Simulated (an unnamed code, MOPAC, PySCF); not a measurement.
Torsional profile of C₂H₄F₆Si₂, SMILES FC(F)(C[SiH2][Si](F)(F)F)F. Scanned: dihedral C2–C5–Si6–Si7; all other coordinates were relaxed at B3LYP-D3(BJ)/def2-SVP. Points at φ and −φ are mirror images. Heavy atoms are numbered in the order of the SMILES FC(F)(F)C[SiH2][Si](F)(F)F, hydrogens after them in the order of the atoms that carry them; the mirror image has the same energies with the sign of each dihedral reversed.

Methods: PM3, restricted, heats of formation // B3LYP-D3(BJ)/def2-SVP (MOPAC); RMP2/3-21G = PySCF with restricted MP2 (frozen core)/3-21G // B3LYP-D3(BJ)/def2-SVP; RKS-B3LYP/6-31G* = PySCF with restricted B3LYP/6-31G*, spherical d, density fitting // B3LYP-D3(BJ)/def2-SVP; CCSD(T)/cc-pVDZ = CCSD(T) on RHF/cc-pVDZ, frozen core // B3LYP-D3(BJ)/def2-SVP run with the unnamed code.

Energies relative to the lowest point of each profile, in kcal/mol; the last columns give the difference from CCSD(T):

```json
[
 {"φ / °": "-165", "PM3": "0.1", "RMP2/3-21G": "2.4", "RKS-B3LYP/6-31G*": "0.8", "CCSD(T)/cc-pVDZ": "0.7", "PM3 − CCSD(T)/cc-pVDZ": "-0.6", "RMP2/3-21G − CCSD(T)/cc-pVDZ": "1.7", "RKS-B3LYP/6-31G* − CCSD(T)/cc-pVDZ": "0.1"},
 {"φ / °": "-135", "PM3": "0.0", "RMP2/3-21G": "2.8", "RKS-B3LYP/6-31G*": "1.9", "CCSD(T)/cc-pVDZ": "1.9", "PM3 − CCSD(T)/cc-pVDZ": "-1.9", "RMP2/3-21G − CCSD(T)/cc-pVDZ": "0.9", "RKS-B3LYP/6-31G* − CCSD(T)/cc-pVDZ": "0.0"},
 {"φ / °": "-105", "PM3": "0.6", "RMP2/3-21G": "2.5", "RKS-B3LYP/6-31G*": "1.6", "CCSD(T)/cc-pVDZ": "1.6", "PM3 − CCSD(T)/cc-pVDZ": "-1.0", "RMP2/3-21G − CCSD(T)/cc-pVDZ": "0.9", "RKS-B3LYP/6-31G* − CCSD(T)/cc-pVDZ": "0.1"},
 {"φ / °": "-75", "PM3": "1.6", "RMP2/3-21G": "0.6", "RKS-B3LYP/6-31G*": "0.7", "CCSD(T)/cc-pVDZ": "0.2", "PM3 − CCSD(T)/cc-pVDZ": "1.3", "RMP2/3-21G − CCSD(T)/cc-pVDZ": "0.4", "RKS-B3LYP/6-31G* − CCSD(T)/cc-pVDZ": "0.4"},
 {"φ / °": "-45", "PM3": "1.2", "RMP2/3-21G": "0.0", "RKS-B3LYP/6-31G*": "0.0", "CCSD(T)/cc-pVDZ": "0.0", "PM3 − CCSD(T)/cc-pVDZ": "1.2", "RMP2/3-21G − CCSD(T)/cc-pVDZ": "0.0", "RKS-B3LYP/6-31G* − CCSD(T)/cc-pVDZ": "0.0"},
 {"φ / °": "-15", "PM3": "1.6", "RMP2/3-21G": "1.7", "RKS-B3LYP/6-31G*": "1.0", "CCSD(T)/cc-pVDZ": "1.2", "PM3 − CCSD(T)/cc-pVDZ": "0.5", "RMP2/3-21G − CCSD(T)/cc-pVDZ": "0.6", "RKS-B3LYP/6-31G* − CCSD(T)/cc-pVDZ": "-0.1"},
 {"φ / °": "15", "PM3": "1.6", "RMP2/3-21G": "1.7", "RKS-B3LYP/6-31G*": "1.0", "CCSD(T)/cc-pVDZ": "1.2", "PM3 − CCSD(T)/cc-pVDZ": "0.5", "RMP2/3-21G − CCSD(T)/cc-pVDZ": "0.6", "RKS-B3LYP/6-31G* − CCSD(T)/cc-pVDZ": "-0.1"},
 {"φ / °": "45", "PM3": "1.2", "RMP2/3-21G": "0.0", "RKS-B3LYP/6-31G*": "0.0", "CCSD(T)/cc-pVDZ": "0.0", "PM3 − CCSD(T)/cc-pVDZ": "1.2", "RMP2/3-21G − CCSD(T)/cc-pVDZ": "0.0", "RKS-B3LYP/6-31G* − CCSD(T)/cc-pVDZ": "0.0"},
 {"φ / °": "75", "PM3": "1.6", "RMP2/3-21G": "0.6", "RKS-B3LYP/6-31G*": "0.7", "CCSD(T)/cc-pVDZ": "0.2", "PM3 − CCSD(T)/cc-pVDZ": "1.3", "RMP2/3-21G − CCSD(T)/cc-pVDZ": "0.4", "RKS-B3LYP/6-31G* − CCSD(T)/cc-pVDZ": "0.4"},
 {"φ / °": "105", "PM3": "0.6", "RMP2/3-21G": "2.5", "RKS-B3LYP/6-31G*": "1.6", "CCSD(T)/cc-pVDZ": "1.6", "PM3 − CCSD(T)/cc-pVDZ": "-1.0", "RMP2/3-21G − CCSD(T)/cc-pVDZ": "0.9", "RKS-B3LYP/6-31G* − CCSD(T)/cc-pVDZ": "0.1"},
 {"φ / °": "135", "PM3": "0.0", "RMP2/3-21G": "2.8", "RKS-B3LYP/6-31G*": "1.9", "CCSD(T)/cc-pVDZ": "1.9", "PM3 − CCSD(T)/cc-pVDZ": "-1.9", "RMP2/3-21G − CCSD(T)/cc-pVDZ": "0.9", "RKS-B3LYP/6-31G* − CCSD(T)/cc-pVDZ": "0.0"},
 {"φ / °": "165", "PM3": "0.1", "RMP2/3-21G": "2.4", "RKS-B3LYP/6-31G*": "0.8", "CCSD(T)/cc-pVDZ": "0.7", "PM3 − CCSD(T)/cc-pVDZ": "-0.6", "RMP2/3-21G − CCSD(T)/cc-pVDZ": "1.7", "RKS-B3LYP/6-31G* − CCSD(T)/cc-pVDZ": "0.1"}
]
```

PM3 is furthest from CCSD(T)/cc-pVDZ at -135 (-1.9 kcal/mol, below); its mean absolute difference over the points is 1.1 kcal/mol.

RMP2/3-21G is furthest from CCSD(T)/cc-pVDZ at -165 (1.7 kcal/mol, above); its mean absolute difference over the points is 0.7 kcal/mol.

RKS-B3LYP/6-31G* is furthest from CCSD(T)/cc-pVDZ at -75 (0.4 kcal/mol, above); its mean absolute difference over the points is 0.1 kcal/mol.
